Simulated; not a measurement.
`C[SiH2]N(C)[SiH3]` + `BN` → `BN[SiH2]C` + `CN[SiH3]` at 298.15 K and 1 bar (ligand exchange at the Si–N bond).

Isolated molecules relaxed with PBE0-D4/def2-TZVP; ΔE leaves out vibrations. CBS: MP2 limit from def2 TZ/QZ plus the TZ coupled-cluster correction, frozen cores. This one scheme is used for every species. Each species was taken in one conformer, which may not be the lowest.

| species | CCSD(T)/CBS energy (Eh) | H − E (kJ/mol) | S (J/(mol·K)) |
| --- | --- | --- | --- |
| `C[SiH2]N(C)[SiH3]` | -715.62877 | 350.7 | 398.9 |
| `BN` | -81.93499 | 137.2 | 228.1 |
| `BN[SiH2]C` | -411.50828 | 262.7 | 332.6 |
| `CN[SiH3]` | -386.04948 | 224.3 | 300.3 |

H − E and S are ideal-gas, rigid-rotor, harmonic terms from PBE0-D4/def2-TZVP, for one conformer and one mirror image of each species. 1 Eh = 2625.50 kJ/mol, R = 8.31446 J/(mol·K).

Question: By hand: ΔE, ΔH, ΔS and ΔG.

Answer: ΔE = (-411.50828) + (-386.04948) − (-715.62877) − (-81.93499) = 0.00600 Eh = 15.8 kJ/mol. Δ(H − E) = 262.7 + 224.3 − 350.7 − 137.2 = -0.9, so ΔH = 14.9 kJ/mol. ΔS = 332.6 + 300.3 − 398.9 − 228.1 = 5.9 J/(mol·K). ΔG = 14.9 − 298.15 × (5.9)/1000 = 13.1 kJ/mol.

Question: By hand: the equilibrium constant, and the temperature at which ΔG would vanish if ΔH and ΔS stayed fixed.

Answer: log₁₀ K = −ΔG/(RT ln 10) = -2.3. ΔG = 0 at ΔH/ΔS = 2525 K, far beyond where these terms or the molecules hold.

The number of gas molecules stays the same, so ΔS is small and ΔH decides. A doubt of 5 kJ/mol in ΔE shifts log₁₀ K by 0.9 here. Other conformers and mirror images would add mixing entropy, several J/(mol·K) or more a flexible species. Modes under 60 cm⁻¹, often nearly free rotors, make the harmonic entropy too high. These are equilibria of isolated gas molecules and say nothing of rates. Largest T1 diagnostic: 0.012 (customary marks: 0.02 for closed shells, 0.045 for open ones).

Wall times of runs on species here (6 to 16 atoms): PBE0-D4/def2-TZVP relaxation (4 runs), 3.3 to 37 s each on 2 threads, plus one NVIDIA H100 GPU for one of the runs; PBE0-D4/def2-TZVP vibrational analysis (4 runs), 9 s to 3.8 min each on 2 threads, plus one NVIDIA H100 GPU for one of the runs. The processor was AMD EPYC 7R13 (where recorded). Some hosts and some GPUs were shared with other jobs. The program was a development build.
